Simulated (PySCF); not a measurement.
At (astatine, neutral) across methods

[Xe] 4f14 5d10 6s2 6p5, 2P determinant. All numbers are calculated (PySCF 2.14, scalar relativity by spin-free X2C-1e, in x2c-TZVPPall).

```json
{"method": "wB97X-V", "E (hartree)": "-22873.63", "mean ε 6s β (eV)": "-23.266", "mean ε 6p α (eV)": "-10.257", "mean ε 6p β (eV)": "-9.648", "Σ⟨r²⟩ (bohr²)": "75.51", "⟨S²⟩": "0.752"}
{"method": "B97-3", "E (hartree)": "-22872.98", "mean ε 6s β (eV)": "-20.510", "mean ε 6p α (eV)": "-8.068", "mean ε 6p β (eV)": "-7.373", "Σ⟨r²⟩ (bohr²)": "75.72", "⟨S²⟩": "0.753"}
{"method": "PBE", "E (hartree)": "-22873.65", "mean ε 6s β (eV)": "-18.801", "mean ε 6p α (eV)": "-6.923", "mean ε 6p β (eV)": "-6.289", "Σ⟨r²⟩ (bohr²)": "75.86", "⟨S²⟩": "0.752"}
{"method": "PBE0", "E (hartree)": "-22873.33", "mean ε 6s β (eV)": "-20.481", "mean ε 6p α (eV)": "-8.091", "mean ε 6p β (eV)": "-7.384", "Σ⟨r²⟩ (bohr²)": "75.61", "⟨S²⟩": "0.753"}
{"method": "UHF", "E (hartree)": "-22867.15196", "mean ε 6s β (eV)": "-24.376", "mean ε 6p α (eV)": "-10.734", "mean ε 6p β (eV)": "-9.740", "Σ⟨r²⟩ (bohr²)": "76.09", "⟨S²⟩": "0.758"}
{"method": "CAM-B3LYP", "E (hartree)": "-22874.77", "mean ε 6s β (eV)": "-22.143", "mean ε 6p α (eV)": "-9.289", "mean ε 6p β (eV)": "-8.651", "Σ⟨r²⟩ (bohr²)": "75.78", "⟨S²⟩": "0.752"}
{"method": "r2SCAN", "E (hartree)": "-22873.53", "mean ε 6s β (eV)": "-19.236", "mean ε 6p α (eV)": "-7.311", "mean ε 6p β (eV)": "-6.569", "Σ⟨r²⟩ (bohr²)": "75.71", "⟨S²⟩": "0.754"}
```

(1) Estimate the same row for LDA.

Spin-orbit coupling, absent here, splits the open shell strongly.

Answers

(1) E (hartree) = -22860.14; mean ε 6s β (eV) = -19.174; mean ε 6p α (eV) = -7.078; mean ε 6p β (eV) = -6.487; Σ⟨r²⟩ (bohr²) = 75.80; ⟨S²⟩ = 0.751.
